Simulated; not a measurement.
The numbers below are computed, except where a source is named.
All-electron atom: Er XIII in [Kr] 4d10 4f7 5s1 5p2 (not the ground configuration).

Code: a radial shooting solver on a logarithmic mesh with Libxc functionals. Model: scalar-relativistic Kohn-Sham, LDA (Slater exchange, Perdew-Wang correlation), spin-polarised, spherical densities, finite nucleus; open shells are filled with parallel spins first (spin-orbit coupling, left out, can overturn this in heavy ions); Fermi nuclear charge, rms radius 5.2516 fm.

Energy parts (eV):
part                      energy
total                 -354593.67
kinetic                384383.09
electron-nucleus      -856317.57
Hartree                124431.56
exchange-correlation    -7090.75

Orbitals (lengths in bohr, moments of r in powers of bohr):
[
 {"orbital": "1s up", "occ.": "1", "eigenvalue (eV)": "-57562.30", "<1/r>": "77.48", "<r^4>": "8.665e-07"},
 {"orbital": "1s down", "occ.": "1", "eigenvalue (eV)": "-57561.82", "<1/r>": "77.48", "<r^4>": "8.665e-07"},
 {"orbital": "2s up", "occ.": "1", "eigenvalue (eV)": "-9881.977", "<1/r>": "18.04", "<r^4>": "0.0001347"},
 {"orbital": "2s down", "occ.": "1", "eigenvalue (eV)": "-9881.496", "<1/r>": "18.04", "<r^4>": "0.0001347"},
 {"orbital": "2p up", "occ.": "3", "eigenvalue (eV)": "-8774.320", "<1/r>": "16.67", "<r^4>": "0.0001023"},
 {"orbital": "2p down", "occ.": "3", "eigenvalue (eV)": "-8773.825", "<1/r>": "16.67", "<r^4>": "0.0001023"},
 {"orbital": "3s up", "occ.": "1", "eigenvalue (eV)": "-2413.598", "<1/r>": "6.646", "<r^4>": "0.005100"},
 {"orbital": "3s down", "occ.": "1", "eigenvalue (eV)": "-2408.975", "<1/r>": "6.655", "<r^4>": "0.005078"},
 {"orbital": "3p up", "occ.": "3", "eigenvalue (eV)": "-2076.500", "<1/r>": "6.212", "<r^4>": "0.005380"},
 {"orbital": "3p down", "occ.": "3", "eigenvalue (eV)": "-2071.882", "<1/r>": "6.221", "<r^4>": "0.005352"},
 {"orbital": "3d up", "occ.": "5", "eigenvalue (eV)": "-1652.687", "<1/r>": "5.890", "<r^4>": "0.004221"},
 {"orbital": "3d down", "occ.": "5", "eigenvalue (eV)": "-1649.022", "<1/r>": "5.898", "<r^4>": "0.004188"},
 {"orbital": "4s up", "occ.": "1", "eigenvalue (eV)": "-675.5771", "<1/r>": "2.847", "<r^4>": "0.1173"},
 {"orbital": "4s down", "occ.": "1", "eigenvalue (eV)": "-666.7952", "<1/r>": "2.845", "<r^4>": "0.1173"},
 {"orbital": "4p up", "occ.": "3", "eigenvalue (eV)": "-563.0033", "<1/r>": "2.619", "<r^4>": "0.1505"},
 {"orbital": "4p down", "occ.": "3", "eigenvalue (eV)": "-554.3249", "<1/r>": "2.616", "<r^4>": "0.1504"},
 {"orbital": "4d up", "occ.": "5", "eigenvalue (eV)": "-411.8678", "<1/r>": "2.346", "<r^4>": "0.2107"},
 {"orbital": "4d down", "occ.": "5", "eigenvalue (eV)": "-403.1863", "<1/r>": "2.345", "<r^4>": "0.2103"},
 {"orbital": "4f up", "occ.": "7", "eigenvalue (eV)": "-243.3085", "<1/r>": "1.965", "<r^4>": "0.3880"},
 {"orbital": "4f down", "occ.": "0", "eigenvalue (eV)": "-234.2302", "<1/r>": "1.965", "<r^4>": "0.3920"},
 {"orbital": "5s up", "occ.": "1", "eigenvalue (eV)": "-258.5945", "<1/r>": "1.282", "<r^4>": "2.137"},
 {"orbital": "5s down", "occ.": "0", "eigenvalue (eV)": "-249.6605", "<1/r>": "1.275", "<r^4>": "2.201"},
 {"orbital": "5p up", "occ.": "2", "eigenvalue (eV)": "-222.7218", "<1/r>": "1.169", "<r^4>": "2.977"},
 {"orbital": "5p down", "occ.": "0", "eigenvalue (eV)": "-214.1788", "<1/r>": "1.156", "<r^4>": "3.124"}
]

The highest occupied level is 5p up at -222.72 eV. The configuration is held as typed, so some empty levels lie below it. Spin moment in Bohr magnetons: 10. The density falls to 0.001 e/bohr^3 at r = 2.25 bohr. The spin density at the nucleus is 641.8 e/bohr^3 (1s 0.0, 2s -2.2, 3s -27.4, 4s 7.4, 5s 664.0). The electron density at the nucleus is 9.158e+05 e/bohr^3 (large components only). Summed over all electrons, <r^2> = 14.54 bohr^2, which gives a Langevin (diamagnetic) susceptibility term of -11.5 x 10^-6 cm^3/mol.

Time and hardware: the run behind this took 0.29 s of wall time on one thread (processor not recorded).
